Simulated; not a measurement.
Consider the redistribution: `BB(Cl)N[SiH3]` + `C[O][Al]([CH3])[F]` → `BB(Cl)OC` + `[CH3][Al]([F])[NH][SiH3]`.

Computed with an electronic-structure code on PBE0-D4/def2-TZVP structures; ΔE is electronic, products minus reactants. CCSD(T)/CBS adds triple-zeta CCSD(T) − MP2 to the extrapolated MP2 energy (def2 sets, frozen cores). Functionals use def2-TZVPP. B3LYP here is the variant with VWN-RPA as its local correlation; programs differ in this. One conformer a species, not always the lowest.

`BB(Cl)N[SiH3]`:

Cartesian coordinates in Å:
```
B -0.587 -1.821 1.523
B -0.380 -0.682 0.321
Cl -1.527 -1.021 -1.022
N 0.469 0.416 0.178
Si 0.545 1.518 -1.184
H -0.003 -2.867 1.502
H -1.397 -1.673 2.393
H 1.109 0.600 0.936
H 1.606 2.500 -0.842
H -0.744 2.225 -1.375
H 0.910 0.805 -2.431
```

`C[O][Al]([CH3])[F]`:

Cartesian coordinates in Å:
```
C -0.735 -0.615 -2.047
O -0.427 -0.541 -0.685
Al 0.356 0.544 0.327
C 0.546 0.203 2.216
F 0.967 1.927 -0.344
H -0.282 -1.511 -2.485
H -1.819 -0.686 -2.184
H -0.376 0.257 -2.606
H 1.601 0.156 2.500
H 0.095 1.006 2.806
H 0.073 -0.739 2.502
```

`BB(Cl)OC`:

```xyz
10

B    -1.119   -1.276    0.015
B     0.303   -0.696   -0.646
Cl    0.929   -1.880   -1.824
O     1.018    0.420   -0.470
C     0.612    1.425    0.439
H    -2.177   -1.081   -0.510
H    -1.114   -1.995    0.973
H     0.474    2.358   -0.108
H    -0.323    1.164    0.945
H     1.396    1.561    1.186
```

`[CH3][Al]([F])[NH][SiH3]`:

Z-matrix (Å, degrees):
```
C
Al 1 1.933
H 1 1.092 2 112.2
H 1 1.094 2 110.7 3 120.8
H 1 1.094 2 110.8 3 -120.9
F 2 1.655 1 120.1 3 179.2
N 2 1.777 1 125.2 3 -0.8
Si 7 1.723 2 130.5 1 0.0
H 7 1.013 2 115.1 1 -179.8
H 8 1.490 7 112.3 2 119.9
H 8 1.487 7 107.5 2 0.4
H 8 1.490 7 112.4 2 -119.1
```

```csv
level,ΔE (kcal/mol),difference from CCSD(T)/CBS
PBE-D4,4.7,-0.4
r2SCAN-D4,4.6,-0.5
PBE0-D4,5.0,-0.1
B3LYP-D4,5.5,0.4
ωB97X-V,5.1,0.0
ωB97M-V,5.1,0.0
B2PLYP,5.2,0.1
PBE,4.6,-0.5
r2SCAN,4.7,-0.4
PBE0,4.9,-0.2
B3LYP,5.2,0.1
HF/def2-TZVPP,5.2,0.1
MP2/def2-TZVPP,5.4,0.3
SCS-MP2/def2-TZVPP,5.3,0.2
CCSD/def2-TZVPP,5.0,-0.1
CCSD(T)/def2-TZVPP,4.7,-0.4
HF/def2-QZVPP,5.2,0.1
MP2/def2-QZVPP,5.6,0.5
SCS-MP2/def2-QZVPP,5.5,0.4
HF/CBS(def2),5.2,0.1
MP2/CBS(def2),5.8,0.7
CCSD/CBS(def2),5.4,0.3
CCSD(T)/CBS,5.1,0
```

Largest T1 diagnostic among the species: 0.013.

CCSD(T)/CBS has its own doubt, a few kJ/mol and more with outer-core shells, so smaller differences from it don't rank the levels.

Wall-clock times of runs on species here (10 to 12 atoms): PBE-D4/def2-TZVPP single point (4 runs), 1.7 to 4.7 s each; B3LYP-D4/def2-TZVPP single point (4 runs), 3 to 9.5 s each; B97M-V/def2-TZVPP single point, 6.5 s; wB97M-V/def2-TZVPP single point (4 runs), 8 to 21 s each; PBE0-D4/def2-TZVP relaxation (4 runs), 45 to 68 s each; CCSD(T)/def2-TZVPP single point (4 runs), 1.8 to 4.1 min each. They ran on 4 threads of various Arm Neoverse processors. The hosts were shared, so the times are rough. The program was a development build.
